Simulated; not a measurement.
Someone proposes this structure and relaxes it. CH6F2Si2 (intended: SMILES F[SiH](F)C[SiH3]), torsions set: F1-Si2-C4-Si5 = 120 deg, Si2-C4-Si5-H9 = 60 deg.

```xyz
11

F      1.4806     0.4639    -2.3234
Si     0.7470     0.9897    -0.8986
F      0.1556     2.5547    -1.1124
C     -0.6562    -0.1597    -0.4494
Si    -0.3433    -0.9230     1.2265
H      1.7381     0.9889     0.1872
H     -0.7323    -0.9627    -1.2109
H     -1.6060     0.4126    -0.4214
H     -0.2454     0.1419     2.2354
H     -1.4533    -1.8234     1.5726
H      0.9152    -1.6829     1.1944
```
Charge 0, spin multiplicity 1.

Method: PBE0/def2-TZVP, restricted.

After 8 energy evaluations the energy has fallen by 8.27 kcal/mol and the intended bonds are there. The end point (Cs): first-order saddle, 43i cm⁻¹. The set torsions now read 122, 60°. The lowest imaginary mode moves mainly H7, H8, H11, H9, H6. The symmetry of the start probably held the run here.
Displaced along the imaginary mode, the structure relaxes by a further 0.90 kcal/mol and now the bonds are those of the previous point (now against before: another conformation, F–Si–C–Si torsions 58/175° against 121/122°). The end point (C1): minimum. The set torsions now read -175, 67°.

Final geometry:
Bonds (Å): F1–Si2 1.591, Si2–F3 1.591, Si2–C4 1.839, Si2–H6 1.476, C4–Si5 1.880, C4–H7 1.096, C4–H8 1.096, Si5–H9 1.484, Si5–H10 1.486, Si5–H11 1.487; angles (°): F1–Si2–F3 106.5, F1–Si2–C4 110.3, F1–Si2–H6 107.6, F3–Si2–C4 109.8, F3–Si2–H6 108.0, C4–Si2–H6 114.3, Si2–C4–Si5 115.9, Si2–C4–H7 107.7, Si2–C4–H8 108.8, Si5–C4–H7 108.4, Si5–C4–H8 108.7, H7–C4–H8 107.0, C4–Si5–H9 110.3, C4–Si5–H10 110.0, C4–Si5–H11 110.0, H9–Si5–H10 109.1, H9–Si5–H11 108.9, H10–Si5–H11 108.6.

Bonds are judged by distance (1.2 times the sum of covalent radii, 1.32 for bridging hydrogen, 1.5 where pieces are held stiffly; atoms across a flat four-ring of two O, N, S or halogen bridges, and doubly bridged s-block atoms, are not joined).
